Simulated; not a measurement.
The gradient vanishes at this geometry of [TiH(OH)4]− (point group Cs).

```xyz
10

Ti    -0.1597     0.0000     0.2808
H      0.2518     0.0000     2.0480
O     -0.0048     0.0000    -1.6451
H      0.9234     0.0000    -1.9046
O      1.7723     0.0000     0.1771
H      2.0895     0.0000     1.0846
O     -1.1758     1.5695     0.4163
H     -1.2604     2.0092    -0.4367
O     -1.1758    -1.5695     0.4163
H     -1.2604    -2.0092    -0.4367
```
Charge -1, spin multiplicity 1.

### Question
A frequency calculation with B3LYP (VWN5)-D3(BJ)/def2-TZVPD, restricted follows. What does it show?

### Answer
First-order saddle, 69i cm⁻¹. Vibrational wavenumbers (cm⁻¹): 69i, 151, 152, 197, 208, 230 (the lowest ones). The lowest imaginary mode moves mainly H2, H8, H10, O5. Stepping along it and relaxing lowers the energy by 22.30 kJ/mol: the bonds are kept, in a shape that is distorted trigonal bipyramidal, trans O/O (that point against this one: O–Ti 1.88/1.89/1.95 against 1.87/1.93 Å; sorted bond angles differing by up to 41°; H–O–Ti–O torsions 0/4/88° against 0/7/78/87°), and the point group is then Cs (minimum). The finite-difference Hessian keeps the D3 coordination weights fixed.
